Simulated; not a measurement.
Input:
A basis named .json is the Basis Set Exchange file of that set.

Input:
```yaml
crystal:
  periodic: [false, false, false]
  atoms:
    - {symbol: C, position_ang: [-1.55162713, 0.06572842, -0.02812735]}
    - {symbol: C, position_ang: [-0.14645264, -0.39478788, -0.11343163]}
    - {symbol: C, position_ang: [1.07690063, 0.18868366, -0.61610607]}
    - {symbol: O, position_ang: [0.81209283, -0.06544141, 0.80900177]}
    - {symbol: H, position_ang: [-2.05276293, -0.39294038, 0.82583086]}
    - {symbol: H, position_ang: [-2.09595804, -0.20250533, -0.93357936]}
    - {symbol: H, position_ang: [-1.59930526, 1.15659823, 0.09645479]}
    - {symbol: H, position_ang: [1.13582617, 1.24653217, -0.86063746]}
    - {symbol: H, position_ang: [1.84253237, -0.44189869, -1.05409270]}
basis:
  gaussian:
    orbitals: cc-pwCVTZ.json
magnetization: {spin_polarized: true, initial_magnetization: 1}
correlation: {method: ccsd_t, electrons: outside_noble_gas}
```

Q: What final total energy does it print?

A: -192.12990 Eh (CCSD(T)/cc-pwCVTZ).

It need not be the lowest isomer of its formula.
